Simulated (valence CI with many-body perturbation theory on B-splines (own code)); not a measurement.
## Basis-set convergence for Es XCIII

Calculated by relativistic CI+MBPT: five valence electrons over a frozen Dirac-Fock core [He], a basis of 9 s, 9 p, 8 d, 6 f, 3 g, 1 h functions for each j, with the one-electron correlation potential Σ1 (screened to all orders), the two-electron term Σ2, the three-electron term Σ3, Breit, model QED; selected single and double excitations, second order for the rest, scaled by the run's own slope (own B-spline code, finite nucleus).

No measured spectrum was set against this ion. As an estimate, large intervals hold to a few tenths of a per cent, small ones and those within an open d or f shell to about a per cent. Among the levels kept, up to 1900 cm⁻¹ of a level comes from second order outside the variational space, and about a tenth of that is noise between levels of different J, which matters for small intervals.

The reference run has the lowest level (2s^2 2p1/2^2 2p3/2) J=3/2 and an ionisation energy of 31130.5 eV. Its largest variational space holds 20000 state functions.

Levels are named by their leading jj configuration (3d3/2^4 stands for four electrons in 3d with j = 3/2), which in mixed levels can hold well under half, so a name can repeat and another be missing. Letters in brackets count levels of one name in rising energy.

Changed runs:
A. basis 6 s, 6 p, 5 d, 3 f, 1 g
B. basis 5 s, 5 p, 4 d, 2 f

Excitation energies of the reference run in eV, and shifts in cm⁻¹:

```
                       Level  Reference       A       B
  (2s^2 2p1/2 2p3/2^2) J=3/2       5715    +713    +381
  (2s^2 2p1/2 2p3/2^2) J=5/2       5733   +1027   +1022
  (2s^2 2p1/2 2p3/2^2) J=1/2       5823    +669    +624
  (2s 2p1/2^2 2p3/2^2) J=5/2       6279    +496    -345
  (2s 2p1/2^2 2p3/2^2) J=1/2       6443    +211    -530
  (2s 2p1/2^2 2p3/2^2) J=3/2       6445    +519    +8.6
        (2s^2 2p3/2^3) J=3/2      11565   +1195    +872
(2s 2p1/2 2p3/2^3) J=3/2 [a]      12046    +720    -338
    (2s 2p1/2 2p3/2^3) J=5/2      12088   +1346    +617
    (2s 2p1/2 2p3/2^3) J=1/2      12206   +1105    +376
(2s 2p1/2 2p3/2^3) J=3/2 [b]      12207   +1203    +670
     (2p1/2^2 2p3/2^3) J=3/2      12830    +324    -833
      Ionisation energy (eV)    31130.5  +0.032  -0.052
```

Timing: 3 timed runs behind this took 10 to 24 s of wall time each, on one thread of Arm Neoverse V1. The hosts were shared with other jobs, which can slow a run.
